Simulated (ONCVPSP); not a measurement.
## How hard is this Pa (Z = 91) ONCV potential?

* Element: Pa (Z = 91)
* Generator: ONCVPSP 4.0.1
* Type: optimised norm-conserving Vanderbilt (ONCV)
* Functional: LDA (Perdew-Zunger)
* Relativity: scalar-relativistic
* Frozen core: [Xe] 4f14 5d10
* Valence charge: 13
* Reference configuration: 5f1.5 6s2 6p6 6d1.5 7s2
* Partial waves: 6s+7s: rc 2.55 bohr, ncon 4, nbas 9, qcut 6.1 1/bohr, 2 projectors; 6p: rc 3.00 bohr, ncon 4, nbas 8, qcut 5.8 1/bohr, 2 projectors, debl 1.2 Ha; 6d: rc 4.00 bohr, ncon 3, nbas 8, qcut 3.4 1/bohr, 3 projectors, debl 1.2 Ha; 5f: rc 1.55 bohr, ncon 3, nbas 7, qcut 13.3 1/bohr, 1 projector
* Local potential: polynomial inside 1.50 bohr (lpopt 1, dvloc0 4 Ha)
* Core correction: Teter function, fcfact 3.5, rcfact 1.65

Question: For each optimised wave give the share of its norm inside rc, the residual kinetic energy above qcut (Ha) and the cutoffs (Ha) for errors of 10, 1, 0.1 and 0.01 mHa per electron.

Answer:

```csv
wave,norm inside rc,residual KE,10 mHa,1 mHa,0.1 mHa,0.01 mHa
6s,0.973,8.2e-09,7.9,10.6,12.8,14.5
7s,0.109,1.6e-08,6.6,10.0,12.6,14.5
6p,0.953,5.7e-09,3.4,5.4,9.5,11.6
p projector 2,0.111,7.2e-09,3.0,5.7,10.1,12.3
6d,0.774,1.3e-06,2.9,3.8,4.7,5.3
d projector 2,0.235,3.1e-05,3.6,4.7,5.5,7.7
d projector 3,0.202,8.8e-04,4.5,5.8,10.4,23.5
5f,0.602,9.0e-09,39.1,48.8,56.8,63.8
```

The occupied waves need 49 Ha and 57 Ha for 1 and 0.1 mHa. Note: no bound ghost flagged; GHOST(+) flagged for s at 94.5 eV.

The ONCVPSP run behind this took 7.5 s on one thread (processor not recorded).
